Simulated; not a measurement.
`[CH3][Ge][O][SiH3]` → `[CH3][GeH]1[O][SiH2]1`  (isomerisation)

Calculated with an electronic-structure code (gas phase, PBE0-D4/def2-TZVP geometries, no zero-point term in ΔE). CBS: MP2 limit from def2 TZ/QZ plus the TZ coupled-cluster correction, frozen cores. Functionals use def2-TZVPP. B3LYP here is the variant with VWN-RPA as its local correlation; programs differ in this. For Ge outer-core shells are correlated without core-valence functions, which leaves a few kJ/mol of doubt a bond. Scalar relativity is left out up to krypton. One conformer a species, not always the lowest.

| level | ΔE (kcal/mol) | difference from CCSD(T)/CBS |
| --- | --- | --- |
| LDA (SPW92) | 10.5 | -7.3 |
| PBE-D4 | 14.2 | -3.6 |
| B97M-V | 14.4 | -3.4 |
| B3LYP-D4 | 21.7 | 3.9 |
| ωB97X-V | 17.3 | -0.5 |
| ωB97M-V | 19.8 | 2.0 |
| r2SCAN0 | 14.9 | -2.9 |
| BHLYP | 22.8 | 5.0 |
| LC-ωPBE | 14.1 | -3.7 |
| RPA@PBE/def2-TZVPP | 17.5 | -0.3 |
| HF/def2-SVP | 29.5 | 11.7 |
| HF/def2-QZVPP | 27.6 | 9.8 |
| MP2/def2-QZVPP | 15.8 | -2.0 |
| SCS-MP2/def2-QZVPP | 18.3 | 0.5 |
| MP2/CBS(def2) | 16.1 | -1.7 |
| CCSD/CBS(def2) | 19.5 | 1.7 |
| CCSD(T)/CBS | 17.8 | 0 |

Largest T1 diagnostic among the species: 0.014.

Leaving LDA and LC-ωPBE aside and taking each functional with its dispersion term where it has one, the values, not all of them listed here, spread over 9.3 kcal/mol, from r2SCAN-D4 to BHLYP-D4. LDA lies −3.5 kcal/mol from PBE without D4. At CCSD(T), def2-SVP lies +3.4 kcal/mol from the extrapolated value and def2-TZVPP −1.2 kcal/mol.

CCSD(T)/CBS has its own doubt, a few kJ/mol and more with outer-core shells, so smaller differences from it don't rank the levels.

Wall times of runs on species here (10 atoms): PBE-D4/def2-TZVPP single point (2 runs), 1.8 to 4.9 s each; r2SCAN-D4/def2-TZVPP single point (2 runs), 3 to 8 s each; wB97M-V/def2-TZVPP single point (2 runs), 5.5 to 19 s each; PBE0-D4/def2-TZVP vibrational analysis (2 runs), 94 s to 7.9 min each. They ran on 2 to 4 threads of virtual AMD Turin (where recorded). Some hosts were shared, and the program was a development build.
